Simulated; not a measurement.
Md LXXXIV, configuration [Ar] (the NIST ground configuration).

Method: non-relativistic Kohn-Sham, LDA (Slater exchange, Perdew-Wang correlation), spin-unpolarised, spherical densities, point nucleus; relativity is left out, which matters for an element this heavy; computed with a radial shooting solver on a logarithmic mesh with Libxc functionals.

Energy parts (hartree):
total: -23164.0793
kinetic: 23162.0857
electron-nucleus: -48041.4625
Hartree: 1927.9924
exchange-correlation: -212.6949

Orbitals (lengths in bohr, moments of r in powers of bohr):
orbital	occ.	eigenvalue (hartree)	<r>
1s	2	-4755.454	0.01497
2s	2	-1058.768	0.06183
2p	6	-1038.581	0.05206
3s	2	-436.8533	0.1447
3p	6	-428.7801	0.1359
3d	0	-416.1305	0.1160
4s	0	-236.5240	0.2645

The highest occupied level is 3p at -11667.7 eV. Summed over all electrons, <r^2> = 0.2042 bohr^2, which gives a Langevin (diamagnetic) susceptibility term of -0.162 x 10^-6 cm^3/mol. Virial ratio -V/T = 2.00009. For comparison, the ionisation energy in NIST's Atomic Spectra Database is 12130 eV (theoretical). In exact Kohn-Sham theory the highest level is minus the ionisation energy, but local and semilocal functionals leave it too shallow, through self-interaction and a potential that decays too fast; potentials with the right tail come closer. The electron density at the nucleus is 7.432e+05 e/bohr^3. The density falls to 0.001 e/bohr^3 at r = 0.44 bohr.

The run behind this needed 0.05 s of wall time on one thread (processor not recorded).
